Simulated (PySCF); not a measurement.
[Hf(OCH3)3(Cl)], neutral singlet in the gas phase. 

Cartesian coordinates (Å):
```xyz
17

Hf    -0.7113    -0.3084     0.2943
O      0.6172    -0.6536    -1.0557
C      1.5997    -0.8080    -2.0282
H      1.3479    -0.2369    -2.9400
H      1.7043    -1.8711    -2.3089
H      2.5799    -0.4536    -1.6612
O     -2.0176     0.9324    -0.3847
C     -2.8942     1.8880    -0.8887
H     -3.8921     1.7833    -0.4272
H     -3.0103     1.7797    -1.9820
H     -2.5278     2.9098    -0.6826
O      0.1339     0.4334     1.8566
C      0.7620     1.0325     2.9436
H      0.3164     2.0192     3.1644
H      1.8395     1.1787     2.7474
H      0.6614     0.4027     3.8454
Cl    -1.7948    -2.3628     0.8825
```
Charge 0, multiplicity 1.

All levels are single points at this geometry (r2SCAN-D4/def2-SVP); Pople sets use spherical d functions. Orbital energies aren't observables, and empty levels follow the basis.

B3LYP/LANL2DZ in PySCF gives HOMO (eV) = -7.57.

Estimate the HOMO (eV) from each of these levels: PBE-D3(BJ)/def2-TZVP in PySCF; TPSSh-D3(BJ)/def2-TZVP in PySCF; M06-2X/6-31G* (LANL2DZ on Hf) in PySCF; PBE/6-31G* (LANL2DZ on Hf) in PySCF; SVWN5/6-31G* (LANL2DZ on Hf) in PySCF.


```
level                                   HOMO (eV)
--------------------------------------  ---------
PBE-D3(BJ)/def2-TZVP in PySCF               -6.45
TPSSh-D3(BJ)/def2-TZVP in PySCF             -7.16
M06-2X/6-31G* (LANL2DZ on Hf) in PySCF      -9.42
PBE/6-31G* (LANL2DZ on Hf) in PySCF         -6.29
SVWN5/6-31G* (LANL2DZ on Hf) in PySCF       -6.40
```
